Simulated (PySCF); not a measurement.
**Where the electron goes**

Species: C3H8OSi.
Structure used (GFN2-xTB), in Å, numbered top down from 1:
```
atom  x, y, z in Å
C1    -0.6321    0.9974    0.9656
C2    -0.5714    0.0381    0.0544
C3    -1.7724   -0.6431   -0.5317
O4     0.5854   -0.4430   -0.4552
Si5    2.1566   -0.1191   -0.2054
H6    -1.5747    1.3477    1.3415
H7     0.2574    1.4566    1.3575
H8    -1.7206   -1.7124   -0.3324
H9    -1.7812   -0.5071   -1.6122
H10   -2.6881   -0.2416   -0.1101
H11    2.4670    1.2752   -0.5286
H12    2.7349   -1.0663   -1.1462
H13    2.5346   -0.3821    1.1851
```

Computed with TDDFT CAM-B3LYP/def2-SVPD, vertical, gas phase, core orbitals frozen in the response in PySCF 2.14.0, density-fitted response routines.

Kohn–Sham orbitals with the atoms that hold most of them (Löwdin shares over 4%, at most four atoms; ? is withheld):

| orbital | ε (eV) | atoms |
| --- | --- | --- |
| LUMO+2 | 1.74 | C2 29%, C1 24%, O4 10%, H6 7% |
| LUMO+1 | 1.35 | Si5 55%, H11 11%, H13 11%, H12 10% |
| LUMO | ? | Si5 30%, C1 9%, O4 9%, H13 9% |
| HOMO | -8.19 | ? |
| HOMO-1 | -10.47 | ? |
| HOMO-2 | -10.85 | Si5 30%, H13 20%, H11 19%, O4 16% |
| HOMO-3 | -11.74 | Si5 20%, H12 18%, C3 16%, C2 14% |

Question: Give the leading atoms of the HOMO.

Answer: C1 (bonded to C and 2 H) 38%; C2 (bonded to 2 C and O) 26%; O4 (bonded to C and Si) 18%. By element: carbon 64% or more, oxygen 18%.

Question: Give the leading atoms of the HOMO-1.

Answer: O4 (bonded to C and Si) 39%; Si5 (bonded to O and 3 H) 19%; H12 (bonded to Si) 12%; C2 (bonded to 2 C and O) 6%.

Question: What is the LUMO energy, and the HOMO–LUMO gap?

Answer: ε(LUMO) = 1.09 eV; the gap is 9.27 eV (0.3408 hartree).

Question: How does S1 compare with the orbital gap of 9.27 eV?

Answer: S1 is at 6.26 eV (f = 0.0088), 3.01 eV below the gap, made of HOMO→LUMO (95%). Without the coupling terms of the response equations the lowest excitation would equal the gap.

Question: Give energy, strength and leading configuration of S1, S3 and S7, and follow the Löwdin shares of the leading atoms from the occupied to the empty orbital.

Answer: 
- S1 (6.26 eV, f 0.0088), HOMO→LUMO (95%): C1 38% → 9%, C2 26% → at most 9%, Si5 at most 4% → 30%
- S3 (7.10 eV, f 0.014), HOMO→LUMO+1 (76%): C1 38% → at most 10%, C2 26% → at most 10%, Si5 at most 4% → 55%, H11 at most 4% → 11%
- S7 (8.06 eV, f 0.016), HOMO-1→LUMO (76%): O4 39% → 9%, Si5 19% → 30%, C1 at most 7% → 9%

Löwdin shares depend on the basis, the more so with diffuse functions.

One conformer stands for the species.

Timing: the TDDFT CAM-B3LYP/def2-SVPD run behind this (13 atoms in its input) took 60 s of wall time on one thread of Intel Xeon at 2.5 GHz, with a peak memory of 0.74 GiB. The host was shared with other jobs, which can slow a run.
